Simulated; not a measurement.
Values are calculated unless marked as measured or tabulated.
Fractional charge and spin in the 6p shell of polonium: the spin-up occupation runs from 1 to 2 and the spin-down occupation from 1 to 2; the fullest corner is Po, [Hg] 6p(up 2, down 2). Level of theory: scalar-relativistic Kohn-Sham, LDA (Slater exchange, Perdew-Wang correlation), spin-polarised, spherical densities, finite nucleus; Fermi nuclear charge, rms radius of each element as measured or else 0.836 A^(1/3) + 0.57 fm (a radial shooting solver on a logarithmic mesh with Libxc functionals). Energy (eV) minus the two flat planes that join the four corners (they meet along the diagonal where the two added fractions sum to one electron); zero is where a piecewise linear energy would lie.

down \ up,1,1.25,1.5,1.75,2
1,0.000,-0.755,-1.001,-0.746,0.000
1.25,-0.755,-0.963,-0.673,0.105,-0.673
1.5,-1.001,-0.673,0.140,-0.606,-0.889
1.75,-0.746,0.105,-0.606,-0.857,-0.660
2,0.000,-0.673,-0.889,-0.660,0.000

Corners above the fullest one (they belong to Po+ and the next ion): (up 2, down 1) 9.289 eV, (up 1, down 2) 9.289 eV, (up 1, down 1) 26.711 eV. With half an added electron in each spin the energy lies 0.140 eV from the planes, and with half an added electron in spin up alone -1.001 eV. The planes are only a guide here: the flat-plane condition holds for ground states with one frontier orbital, while this shell is degenerate and averaged over m.

Time and hardware: 15 timed runs behind this needed 0.37 to 5.6 s of wall time each (median 0.38 s), on one thread (processor not recorded).
